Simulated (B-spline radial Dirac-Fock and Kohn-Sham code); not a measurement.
## Scattering functions of Am²⁵⁺

System: the Am²⁵⁺ ion in the configuration 1s2 2s2 2p6 3s2 3p6 3d10 4s2 4p6 4d10 4f14 5s2 5p6 5d2.

These are calculated numbers from a radial finite-basis atomic code; the model is Dirac-Fock orbitals of the configuration average with a finite nucleus. f₀ is the Fourier transform of the spherical electron density, S the Waller-Hartree incoherent function, and s = sin θ/λ. The electron scattering factor follows from the Mott-Bethe formula f_e = 0.023934 Å⁻¹·(Z − f₀)/s².

```
s (Å⁻¹)      f₀       S  f_e (Å)
      0  70.000   0.000        –
   0.09  69.454   0.462   75.484
   0.11  69.187   0.685   51.058
   0.13  68.870   0.947   37.005
   0.16  68.303   1.412   24.960
   0.19  67.631   1.952   18.146
   0.23  66.583   2.775   12.857
   0.27  65.378   3.694    9.725
   0.33  63.320   5.201    6.963
    0.4  60.625   7.074    5.142
   0.48  57.296   9.269    3.917
   0.57  53.420  11.723    3.063
   0.69  48.342  14.901    2.346
   0.83  42.889  18.419    1.810
   0.99  37.501  22.099    1.404
   1.19  31.981  26.074    1.065
   1.43  26.748  30.077    0.799
   1.72  21.933  34.277    0.591
   2.07  17.895  38.809    0.431
   2.49  14.939  43.611    0.309
      3  12.732  48.393    0.219
    3.6  10.634  52.513    0.156
   4.33   8.355  55.992    0.111
```

f₀ starts at the number of electrons, 70, and has fallen to half at s ≈ 1.08 Å⁻¹. The sum of ⟨r²⟩ over the electrons is 9.221 bohr². For an ion f_e diverges as s goes to zero, because of the net charge.
